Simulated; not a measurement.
Reaction (ligand exchange at the Si–O bond): `C=C[Si](N)(F)O[SiH3]` + `N[CH2][GeH3]` → `[SiH3]N[CH2][GeH3]` + `C=C[Si](N)(O)F`

Isolated molecules relaxed with PBE0-D4/def2-TZVP; ΔE leaves out vibrations. CCSD(T)/CBS adds triple-zeta CCSD(T) − MP2 to the extrapolated MP2 energy (def2 sets, frozen cores). For Ge outer-core shells are correlated without core-valence functions, which leaves a few kJ/mol of doubt a bond. Scalar relativity is left out up to krypton. One conformer a species, not always the lowest.

```csv
level,ΔE (eV)
MP2/def2-TZVPP,0.58
SCS-MP2/def2-TZVPP,0.62
```

(1) What does CCSD(T)/CBS give? (Estimate.)

Largest T1 diagnostic among the species: 0.011.

## Answers

(1) Computed: +0.61 eV. The listed levels differ from it by -0.03, 0.01 eV.

In def2-TZVPP, CCSD(T) changes the Hartree–Fock value by −0.16 eV (the triples alone add −0.02 eV) and MP2 changes it by −0.18 eV. From PBE to PBE0 (25 % exact exchange), in def2-TZVPP and without D4, ΔE moves by +0.05 eV.

CCSD(T)/CBS has its own doubt, a few kJ/mol and more with outer-core shells, so smaller differences from it don't rank the levels.

Wall times of runs on species here: CCSD(T)/def2-TZVPP single point (4 runs), 9.5 s to 6.5 min each. They ran on 2 to 4 threads of various AMD EPYC, Arm Neoverse and Intel Xeon processors (where recorded), plus one NVIDIA H100 GPU for one of the runs. Some shared hosts and GPUs; development build.
